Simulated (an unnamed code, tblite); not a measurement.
Removing and adding an electron: CH26Sn15, a nanocrystal cut from the lattice of tin (1 of the caps CH3). The state is a singlet with charge 0. Geometry: PBE-D4/def2-SVP. The unnamed code, gas phase; energy differences of separate SCF runs; the oxidised species was run as a doublet alone; the reduced species was run as a doublet alone.

```xyz
42

Sn   -2.936   -3.765   -2.089
Sn   -0.204    2.478    4.222
Sn   -1.548   -0.620    1.074
Sn   -2.352    0.631   -3.287
Sn   -0.992    3.770   -0.129
Sn    1.958    0.618   -1.696
Sn    0.596   -2.527   -4.843
Sn    3.305    3.769    1.463
Sn   -1.480   -3.322    0.277
Sn   -2.089   -2.042   -4.150
Sn   -0.062   -0.222    3.437
Sn    0.609    4.206    2.152
Sn    2.332   -1.990   -2.695
Sn    3.712    1.181    0.436
Sn   -0.739    1.098   -1.013
C    -0.766   -1.567    5.010
H    -2.803   -5.423   -2.594
H    -4.616   -3.465   -1.764
H     0.753    2.768    5.646
H    -1.847    2.856    4.643
H    -3.217   -0.237    1.406
H    -4.012    0.974   -2.902
H    -1.893    1.719   -4.563
H    -2.659    4.106    0.233
H    -0.522    4.853   -1.405
H     2.343    1.723   -2.989
H     0.793   -4.164   -5.394
H     1.028   -1.490   -6.168
H     4.336    4.046    2.835
H     3.767    4.916    0.243
H    -2.103   -4.325    1.556
H     0.172   -3.797    0.034
H    -3.091   -2.305   -5.554
H    -0.713   -2.611    4.645
H    -0.124   -1.455    5.905
H    -1.812   -1.320    5.272
H     1.598   -0.615    3.092
H     0.430    5.859    2.681
H     2.046   -3.130   -1.418
H     3.984   -2.194   -3.196
H     3.465    0.009    1.691
H     5.355    1.007   -0.107
```

In the def2 sets Sn takes a core potential; there is no spin–orbit coupling. The xTB rows come from tblite. Correlated methods freeze 61 core orbitals; core or outer-core shells of Sn are correlated, in sets that lack core-valence functions. Single mean-field runs in def2-SVP are fitted with def2-universal-jkfit.

```json
{"level": "GFN1-xTB", "−HOMO (eV)": "10.48", "vertical IE (eV)": "11.83", "−LUMO (eV)": "8.75", "vertical EA (eV)": "7.45", "HOMO–LUMO gap (eV)": "1.73", "IE − EA (eV)": "4.38"}
{"level": "PBE-D4/def2-SVP", "−HOMO (eV)": "5.72", "vertical IE (eV)": "7.14", "−LUMO (eV)": "2.72", "vertical EA (eV)": "1.47", "HOMO–LUMO gap (eV)": "3.00", "IE − EA (eV)": "5.67"}
{"level": "PBE-QIDH/def2-SVP", "−HOMO (eV)": "–", "vertical IE (eV)": "7.80", "−LUMO (eV)": "–", "vertical EA (eV)": "0.86", "HOMO–LUMO gap (eV)": "–", "IE − EA (eV)": "6.95"}
```

Q: Estimate the rows for GFN2-xTB, PBE0-D4/def2-SVP.

A: 
```csv
level,−HOMO (eV),vertical IE (eV),−LUMO (eV),vertical EA (eV),HOMO–LUMO gap (eV),IE − EA (eV)
GFN2-xTB,10.71,12.00,9.52,8.30,1.18,3.70
PBE0-D4/def2-SVP,6.55,7.53,2.04,1.19,4.51,6.35
```

Relaxing the oxidised species (PBE-D4/def2-SVP) changes its energy by -0.27 eV at PBE-D4/def2-SVP, so the adiabatic ionisation energy to this nearest minimum is 6.87 eV. At PBE0-D4/def2-SVP it is 7.11 eV.   Raw xTB energy differences between charge states are shifted by several eV; the methods need an empirical correction for them. Sets without diffuse functions give affinities that are too small.

Timing (inputs of 42 atoms), on AMD EPYC 7R13: PBE-D4/def2-SVP single point in the unnamed code (4 runs), 7 to 8.5 s each on one NVIDIA H100 GPU, with 2 threads; PBE0-D4/def2-SVP single point in the unnamed code (3 runs), 5.5 to 13 s each on one NVIDIA H100 GPU, with 2 threads. The hosts and some GPUs were shared with other jobs. The unnamed code was a development build.
